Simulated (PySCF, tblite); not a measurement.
Isomers of C2H8O5Si2, one GFN2-xTB conformer each. Single-point energies are computed at PBE0/pcSseg-1 (PySCF, gas phase, no added dispersion term), electronic only.

```json
{"SMILES": "COC(=O)[SiH2]O[SiH](O)O", "GFN2-xTB relative energy (kcal/mol)": "46.8"}
{"SMILES": "CC(=O)O[SiH2]O[SiH](O)O", "GFN2-xTB relative energy (kcal/mol)": "0.0"}
```

Conformers: `[CH3:1][O:2][C:3](=[O:4])[SiH2:5][O:6][SiH:7]([OH:8])[OH:9]` with C1–O2–C3–O4 0°, O2–C3–Si5–O6 170°, C3–Si5–O6–Si7 8°, Si5–O6–Si7–O8 138°, O6–Si7–O8–H -84°; `[CH3:1][C:2](=[O:3])[O:4][SiH2:5][O:6][SiH:7]([OH:8])[OH:9]` with C1–C2–O4–Si5 178°, C2–O4–Si5–O6 48°, O4–Si5–O6–Si7 -65°, Si5–O6–Si7–O8 172°, O6–Si7–O8–H -80°.

Task: What does PBE0/pcSseg-1 give for the same structures?

Result: 
| SMILES | PBE0/pcSseg-1 E (Eh) | PBE0/pcSseg-1 (kcal/mol) | GFN2-xTB (kcal/mol) | point group |
| --- | --- | --- | --- | --- |
| CC(=O)O[SiH2]O[SiH](O)O | -1035.58380 | 0.0 | 0.0 | C1 |
| COC(=O)[SiH2]O[SiH](O)O | -1035.52610 | 36.2 | 46.8 | C1 |

Both levels put the same isomer lowest. As drawn, the higher has an Si–C bond, which the lower lacks.

Task: Which frontier levels, dipoles and rotational constants go with these structures?

Result: 
```tsv
SMILES	HOMO (eV, PBE0/pcSseg-1)	LUMO (eV)	dipole (D)	A, B, C (MHz)
CC(=O)O[SiH2]O[SiH](O)O	-8.60	-0.45	3.80	2073, 723.4, 582.6
COC(=O)[SiH2]O[SiH](O)O	-8.17	-0.90	4.11	2708, 602.8, 510.6
```

Task: What happens when harmonic zero-point energies from GFN2-xTB frequencies are added?

Result: 
| SMILES | ZPE (kcal/mol) | electronic (kcal/mol) | with ZPE (kcal/mol) |
| --- | --- | --- | --- |
| CC(=O)O[SiH2]O[SiH](O)O | 68.0 | 0.0 | 0.0 |
| COC(=O)[SiH2]O[SiH](O)O | 67.6 | 36.2 | 35.8 |

The zero-point energies span 0.4 kcal/mol. The order is unchanged.

Wall times with 17 atoms in the input: PBE0/pcSseg-1 NMR shielding in PySCF (2 runs), 72 to 73 s each. They ran on one thread of Arm Neoverse N1. The times give a sense of scale. The hosts were shared with other jobs.
